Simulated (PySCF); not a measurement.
Geometry (Å), X unknown:
```csv
atom,x,y,z
X1,0.58,0.00,-1.35
C2,-0.89,-0.01,0.70
N3,-2.26,-0.02,0.56
C4,-0.04,-1.15,0.75
C5,1.30,-0.69,0.89
C6,1.29,0.72,0.89
C7,-0.06,1.14,0.75
H8,-2.68,0.82,0.19
H9,-2.67,-0.87,0.19
H10,-0.37,-2.19,0.71
H11,2.18,-1.33,0.96
H12,2.16,1.37,0.96
H13,-0.41,2.17,0.70
Cl14,2.81,0.00,-2.11
Cl15,-0.48,1.87,-2.36
Cl16,-0.48,-1.86,-2.36
```

Total charge 0, multiplicity 1, PBE0-D3(BJ)/def2-SVP geometry.

GIAO shieldings of the other atoms, PBE0, x2c-TZVPall-2c with free s on X and pcSseg-1 elsewhere, two-component X2C with screened spin–orbit coupling, gas phase (PySCF).

```
  atoms  spin-free (ppm)  with spin–orbit (ppm)
     N3            187.8                  187.6
     C2             39.6                   40.0
  C4/C7             80.4                   80.8
  C5/C6             68.1                   68.2
  H8/H9            27.86                  27.88
H10/H13            25.44                  25.43
H11/H12            25.13                  25.14
```

The difference holds spin–orbit coupling.

Task: What is X, and roughly what is its own shielding with spin–orbit coupling?

Result: X is zirconium (Zr); σ = 1713 ppm at X1. The compound is Zr(C5H4NH2)Cl3 (SMILES N[c-]12->[Zr+]345([Cl])([Cl])([Cl])<-[cH]([cH]->3[cH]->41)[cH]->52).

Of two timed runs behind this (inputs of 16 atoms), the shorter took 2.8 min of wall time and the longer 8.8 min, on one thread of Intel Xeon Platinum 8488C. The hosts were shared with other jobs, which can slow a run.
